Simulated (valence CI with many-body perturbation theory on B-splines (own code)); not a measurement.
# Energy levels of Es⁷⁷⁺

Level of theory: valence CI with perturbative core correlation (CI+MBPT): four valence electrons over a frozen Dirac-Fock core [Ar], radial functions for each j: 7 s, 7 p, 8 d, 6 f, 4 g, 1 h, with the one-electron correlation potential Σ1 (screened to all orders), the two-electron term Σ2, the three-electron term Σ3, Breit, model QED; selected single and double excitations, second order for the rest, scaled by the run's own slope (own B-spline code, finite nucleus).

The last digits are not significant, and no measured levels were compared; by estimate large intervals hold to a few tenths of a per cent, small ones and those within an open d or f shell to about a per cent. Excitations out of the core, of the other parity, are not computed and may begin above about 359 eV (a cautious bound); beyond it only levels of the ground parity were kept, without lifetimes. Only levels of the ground parity were solved; by the run's estimate the other parity begins above the list, which can be wrong where configurations are misplaced.

Levels 1 to 19 of 19, with energies above the lowest level, (3d3/2^4) J=0. "Leading %" is the weight of the configuration and term that name the level; weights of strongly mixed levels are sums over their largest components and can fall short. In the jj column 3d3/2^4 stands for four electrons in 3d with j = 3/2. Lifetimes count E1, E2, E3, M1 and M2 decay at the calculated energies, and are blank where another channel may lead or the interval is too uncertain; long ones can be off by a factor of two.

| No. | Configuration | Term | J | E (eV) | Leading % | Lifetime | Leading jj | Second component |
| --- | --- | --- | --- | --- | --- | --- | --- | --- |
| 1 | 3d4 | 3P | 0 | 0.00 | 62 |  | 3d3/2^4 (100 %) | 21 % 3d4 5D |
| 2 | 3d4 | 5D | 1 | 272.79 | 51 | 4.23 ns | 3d3/2^3 3d5/2 (100 %) | 49 % 3d4 3P |
| 3 | 3d4 | 1G | 4 | 287.51 | 28 |  | 3d3/2^3 3d5/2 (100 %) | 27 % 3d4 3F |
| 4 | 3d4 | 1D | 2 | 295.86 | 22 | 5.15 μs | 3d3/2^3 3d5/2 (99 %) | 21 % 3d4 5D |
| 5 | 3d4 | 3F | 3 | 299.91 | 32 |  | 3d3/2^3 3d5/2 (100 %) | 20 % 3d4 3G |
| 6 | 3d4 | 5D | 2 | 556.54 | 62 |  | 3d3/2^2 3d5/2^2 (100 %) | 15 % 3d4 3P |
| 7 | 3d4 | 5D | 0 | 558.27 | 68 |  | 3d3/2^2 3d5/2^2 (100 %) | 25 % 3d4 1S |
| 8 | 3d4 | 3H | 4 | 560.41 | 41 |  | 3d3/2^2 3d5/2^2 (100 %) | 30 % 3d4 5D |
| 9 | 3d4 | 5D | 3 | 564.56 | 46 |  | 3d3/2^2 3d5/2^2 (99 %) | 24 % 3d4 3G |
| 10 | 3d4 | 3H | 5 | 566.62 | 65 |  | 3d3/2^2 3d5/2^2 (100 %) | 35 % 3d4 3G |
| 11 | 3d4 | 1I | 6 | 569.23 | 58 |  | 3d3/2^2 3d5/2^2 (100 %) | 42 % 3d4 3H |
| 12 | 3d4 | 3D | 1 | 578.70 | 48 |  | 3d3/2^2 3d5/2^2 (100 %) | 37 % 3d4 3P |
| 13 | 3d4 | 3F | 3 | 579.62 | 44 |  | 3d3/2^2 3d5/2^2 (100 %) | 26 % 3d4 3G |
| 14 | 3d4 | 3G | 4 | 580.54 | 49 |  | 3d3/2^2 3d5/2^2 (100 %) | 43 % 3d4 1G |
| 15 | 3d4 | 3F | 2 | 584.72 | 34 |  | 3d3/2^2 3d5/2^2 (100 %) | 29 % 3d4 3P |
| 16 | 3d4 | 3F | 2 | 604.03 | 57 |  | 3d3/2^2 3d5/2^2 (100 %) | 26 % 3d4 3P |
| 17 | 3d4 | 3F | 4 | 611.13 | 64 |  | 3d3/2^2 3d5/2^2 (100 %) | 31 % 3d4 1G |
| 18 | 3d4 | 1D | 2 | 632.99 | 56 |  | 3d3/2^2 3d5/2^2 (99 %) | 22 % 3d4 3P |
| 19 | 3d4 | 1S | 0 | 660.91 | 62 |  | 3d3/2^2 3d5/2^2 (99 %) | 37 % 3d4 3P |

The ionisation energy to 3d3 2D_3/2 of the next ion comes out as 10398 eV (NIST: 10400 ± 120 eV (theoretical)). All 19 levels together are meant to be complete up to 358.92 eV.

Run time: the calculation behind this took 20 s of wall time on one thread of Intel Xeon at 2.3 GHz. The host was shared, so the time is rough.
